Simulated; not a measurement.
Results of a calculation; reference values are marked as such.
Exchange energies: the exact (Fock) value of the Kohn-Sham orbitals and density-functional approximations, as 100 (|E| - |E exact|)/|E exact|, negative where the magnitude is too small. Species: Hg2+ [Xe] 4f14 5d10; Ra [Rn] 7s2; Bh [Rn] 5f14 6d5 7s2. Code: a radial shooting solver on a logarithmic mesh with Libxc functionals. Model: non-relativistic Kohn-Sham, LDA (Slater exchange, Perdew-Wang correlation), spin-polarised, spherical densities, point nucleus. Every spin shell is full or empty, so the densities are truly spherical. Functionals are evaluated on that one density, not self-consistently.

functional           Hg2+        Ra        Bh
exact (hartree)  -344.664  -401.209  -552.957
LDA                 -3.79     -3.68     -3.32
B88                 +0.07     +0.03     +0.05
RPBE                -0.21     -0.26     -0.24
PW91                +0.05     +0.01     +0.03
OPTX                +1.91     +1.96     +2.23
SOGGA               -1.79     -1.77     -1.60
APBE                +0.25     +0.19     +0.19
revTPSS             -0.89     -0.93     -0.88
r2SCAN              -0.17     -0.24     -0.25
Tao-Mo              -0.83     -0.87     -0.82
MVS                 +0.09     +0.02     +0.02

Run times: 3 timed runs behind this needed 0.25 to 0.33 s of wall time each, on one thread (processor not recorded).
